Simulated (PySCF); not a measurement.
# Ionisation energy of Fm⁷⁹⁺ by level of theory

Fm⁷⁹⁺ [Ar] 3d3 [3d3/2^3, M_J = 3/2] → Fm⁸⁰⁺ [Ar] 3d2 [3d3/2^2, M_J = 2], as a difference of total energies. Computed with PySCF 2.14 in an even-tempered Gaussian basis (15 s from 32 bohr⁻², ratio 2.8; 13 p from 42 bohr⁻², ratio 2.8; 8 d from 42 bohr⁻², ratio 2.8; 3 f from 130 bohr⁻², ratio 3), with the two-component X2C-1e Hamiltonian. Correlated levels: [Ne] frozen; the 70 highest virtual spinors dropped. "Screened" scales the spin-orbit matrix elements by Boettger's factors to mimic the two-electron term; Breit and QED terms are absent.

```csv
method,ionisation energy (eV)
GHF (spin-free),10709.0
GMP2 (spin-free),10708.8
GHF (screened spin-orbit),10870.9
GMP2 (screened spin-orbit),10871.8
```

Breit and QED terms and the two-electron picture change are absent.

The spin-free rows relax to the high-spin LS determinant and lack the spin-orbit shift.

The labels give the starting determinants; with spin-orbit coupling the two ends relaxed to ⟨J²⟩ = 3.75, ⟨L²⟩ = 7.56, ⟨S²⟩ = 2.21 and ⟨J²⟩ = 6.00, ⟨L²⟩ = 10.17, ⟨S²⟩ = 1.70.

For comparison: 10860 ± 140 eV (theoretical estimate listed by NIST; NIST Atomic Spectra Database, ionization energies).
